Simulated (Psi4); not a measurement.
B$_{2}$Cl$_{3}$, charge +1, singlet, geometry from GFN2-xTB (a state made from the parent by changing its charge). Base run: PBE/3-21G (Psi4 1.11).

Input for Psi4:
```
memory 2 GB

molecule {
1 1
  Cl    2.49847408   -0.10345395   -0.02546910
  B     0.96574237   -0.36792660   -0.02108770
  B    -0.64549359   -0.30433388   -0.00477006
  Cl   -0.54010773    1.47254949    0.05522401
  Cl   -2.05255717   -1.17137187   -0.02214968
}

set basis 3-21g

energy('pbe')
print_variables()
```

Each row names what was changed in the base input (with any setting that the change needs).

```csv
change,ΔE vs base (eV),point group used,SCF cycles
base,0.00,c1,9
molecule keys = symmetry c1,0.00,c1,9
molecule keys = no_reorient,0.00,c1,9
jitter_ang = 0.002,-0.02,c1,9
"molecule keys = symmetry c1, no_reorient, no_com",0.00,c1,9
```
